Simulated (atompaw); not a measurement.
LDA (PW92) PAW (atompaw) dataset for K, scalar-relativistic all-electron reference.

atompaw 4.2.0.5 input, output lines left out:

```
K 19
LDA-PW scalarrelativistic loggrid 1500 logderivrange -2 5 176
4 4 0 0 0 0
4 0 1
4 1 0
0 0 0
c
c
c
v
c
c
v
2
3.00 2.20 2.05 2.10
y
3.25
n
y
3.7
n
y
0.45
n
custom polynom vanderbiltortho gaussian
3 0 troulliermartins
3.00
3.00
3.00
3.00
3.00
```

All-electron outer shells of the reference configuration (LDA (PW92), scalar-relativistic, ld1.x):

```
shell  level (eV)  outermost node (bohr)  outermost maximum (bohr)
   3s      -35.18                   0.48                      1.07
   3p      -18.84                   0.45                      1.15
   4s       -2.43                   1.59                      4.03
   4p       -0.84                   1.88                      5.71
```

Results:

```
Cutoffs needed                                           : 6 Ry and 6 Ry (the cutoffs (Ry, on a coarse ladder) from which the occupation-weighted sum of valence levels, in a spherical-Bessel basis at the reference potential, stays within 10 and 1 mRy of its value at 400 Ry)
Ghost test                                               : ghost states, extra bound levels that the all-electron valence spectrum of the same l lacks: s at -100.9 eV, p at -20.9 eV; a true bound ghost makes a file unfit for plane-wave use (spherical-Bessel basis up to 400 Ry, 20 bohr box)
Lowest eigenvalue of the overlap operator                : 0.08 (s channel)
Overlap eigenvalues printed by atompaw (projector basis) : 0.0153, 0.0476, 3.15, 173, 4.87e+03
Share of each valence orbital outside the PAW sphere     : 4s 86 %, 4p 96 %
```

Generation and tests took about 5.7 s on one core of a shared server CPU.
